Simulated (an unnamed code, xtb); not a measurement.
One start, two levels: [tetraantimony]+ (intended: bonds 6 Sb–Sb), all coordinates scaled by 1.25.

```xyz
4

Sb    -0.0965     1.0484    -1.8418
Sb     1.2663    -1.7052    -0.2208
Sb     0.7854     1.2877     1.5127
Sb    -1.9553    -0.6310     0.5499
```
Charge +1, spin multiplicity 2.

With GFN2-xTB in xtb 6.7.1 the first stationary point (minimum) lies 2.47 eV below the start; the intended bonds are there; point group D2d.

Q: What does PBE0/def2-TZVP with def2 ECPs, unrestricted (unnamed code) give from the same start?

A: The same connectivity: the first stationary point (minimum) lies 4.22 eV below the start; the intended bonds are there; point group D2d.
Distances (Å): Sb1–Sb2 2.779, Sb1–Sb3 2.779, Sb1–Sb4 3.009, Sb2–Sb3 3.010, Sb2–Sb4 2.778, Sb3–Sb4 2.778; angles (°): Sb2–Sb1–Sb3 65.6, Sb2–Sb1–Sb4 57.2, Sb3–Sb1–Sb4 57.2, Sb1–Sb2–Sb3 57.2, Sb1–Sb2–Sb4 65.6, Sb3–Sb2–Sb4 57.2, Sb1–Sb3–Sb2 57.2, Sb1–Sb3–Sb4 65.6, Sb2–Sb3–Sb4 57.2, Sb1–Sb4–Sb2 57.2, Sb1–Sb4–Sb3 57.2, Sb2–Sb4–Sb3 65.6. Spin–orbit coupling is left out, which matters for heavy atoms.
GFN2-xTB: This xTB method has no spin polarisation; the multiplicity only sets the occupations.
PBE0: <S²> = 0.76. Bonds are judged by distance (1.2 times the sum of covalent radii, 1.32 for bridging hydrogen, 1.5 where pieces are held stiffly; atoms across a flat four-ring of two O, N, S or halogen bridges, and doubly bridged s-block atoms, are not joined).
